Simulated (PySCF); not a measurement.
Radial density of At(2+) (astatine, charge +2)

BP86, [Xe] 4f14 5d10 6s2 6p3, high-spin 4S determinant. Calculation: PySCF 2.14, in x2c-QZVPPall; scalar relativity by spin-free X2C-1e.

| r (bohr) | 4πr²ρ (e/bohr) | 4πr²(ρα − ρβ) |
| --- | --- | --- |
| 0.0172 | 106.5 | 0.0244 |
| 0.0290 | 126.6 | 0.0455 |
| 0.0488 | 162.6 | 0.0178 |
| 0.0821 | 126.9 | 0.0098 |
| 0.138 | 152.9 | 0.0666 |
| 0.232 | 88.73 | 0.0510 |
| 0.390 | 95.75 | 0.0353 |
| 0.657 | 33.31 | 0.3690 |
| 1.10 | 18.09 | -0.0520 |
| 1.86 | 4.995 | 1.6965 |
| 3.13 | 0.9371 | 0.7378 |
| 5.26 | 0.01770 | 0.0169 |

Densities and radii are taken from the X2C orbitals without a picture-change correction, which distorts them close to the nucleus.

Spin-orbit coupling, which splits the p, d and f shells strongly at this Z, is absent. Spin-orbit coupling is strong in this species (close to jj coupling), so the high-spin LS determinant is a model state, not a physical level.

Problem. Where is the radial spin density 4πr²(ρα − ρβ) most negative, and why is it negative at all?

Solution. Around r = 1.10 bohr, down to -0.0520 e/bohr: exchange with the open shell polarises the paired shells in an unrestricted calculation.
